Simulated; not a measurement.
Consider the ligand exchange at the Si–O bond: `O=CO[SiH2][SiH3]` + CH₃SH → `CS[SiH2][SiH3]` + `O=CO`.

Gas-phase electronic energies from the program, PBE0-D4/def2-TZVP geometries. CCSD(T)/CBS adds triple-zeta CCSD(T) − MP2 to the extrapolated MP2 energy (def2 sets, frozen cores). This one scheme is used for every species. DFT in def2-TZVPP. One conformer a species, not always the lowest.

`O=CO[SiH2][SiH3]`:

Cartesian coordinates in Å:
```
O 1.297 -1.167 -0.951
C 0.997 -1.768 0.044
O -0.075 -1.511 0.776
Si -1.100 -0.243 0.253
Si 0.107 1.709 -0.207
H 1.584 -2.599 0.460
H -2.018 -0.102 1.408
H -1.863 -0.728 -0.924
H 0.459 1.793 -1.644
H 1.338 1.727 0.627
H -0.727 2.888 0.159
```

CH₃SH:

```xyz
6

C     0.210   -0.074   -0.438
S    -0.789    0.823    0.771
H     1.243   -0.173   -0.108
H     0.193    0.524   -1.349
H    -0.212   -1.053   -0.658
H    -0.645   -0.047    1.782
```

`CS[SiH2][SiH3]`:

Z-matrix (Å, degrees):
```
C
S 1 1.816
H 1 1.090 2 111.0
H 1 1.090 2 111.0 3 -122.6
H 1 1.090 2 106.8 3 118.7
Si 2 2.128 1 100.1 3 61.3
Si 6 2.338 2 107.2 1 -179.9
H 6 1.491 2 110.5 1 -59.0
H 6 1.491 2 110.5 1 59.2
H 7 1.486 6 110.2 2 -59.9
H 7 1.488 6 109.4 2 -179.7
H 7 1.486 6 110.2 2 60.6
```

`O=CO`:

Z-matrix (Å, degrees):
```
C
O 1 1.194
O 1 1.335 2 125.1
H 1 1.099 2 125.1 3 -180.0
H 3 0.969 1 107.3 2 0.0
```

CCSD(T)/CBS gives +4.7 kcal/mol.

(1) Another level gave +1.9 kcal/mol. Which?
A. ωB97X-V/def2-TZVPP
B. HF/def2-TZVPP
C. r2SCAN-D4/def2-TZVPP
D. PBE0-D4/def2-TZVPP

Largest T1 diagnostic among the species: 0.016.

Answers

(1) D. PBE0-D4 1.9, ωB97X-V 4.9, r2SCAN-D4 3.6, HF/def2-TZVPP 7.7 kcal/mol.

In def2-TZVPP, CCSD(T) changes the Hartree–Fock value by −2.5 kcal/mol (the triples alone add −0.5 kcal/mol) and MP2 changes it by −3.4 kcal/mol.

CCSD(T)/CBS has its own doubt, a few kJ/mol and more with outer-core shells, so smaller differences from it don't rank the levels.

Wall times of runs on species here (5 to 12 atoms): PBE0-D4/def2-TZVPP single point (4 runs), 0.35 to 3.6 s each; r2SCAN-D4/def2-TZVPP single point (4 runs), 0.65 to 5.5 s each; wB97X-V/def2-TZVPP single point (4 runs), 0.9 to 9 s each; PBE0-D4/def2-TZVP relaxation (4 runs), 2.7 to 33 s each; PBE0-D4/def2-TZVP vibrational analysis (3 runs), 7.5 s to 2.7 min each; CCSD(T)/def2-TZVPP single point (4 runs), 1.4 s to 3 min each. They ran on 2 to 4 threads of various AMD EPYC, Arm Neoverse and Intel Xeon processors. The hosts were shared, and the program was a development build.
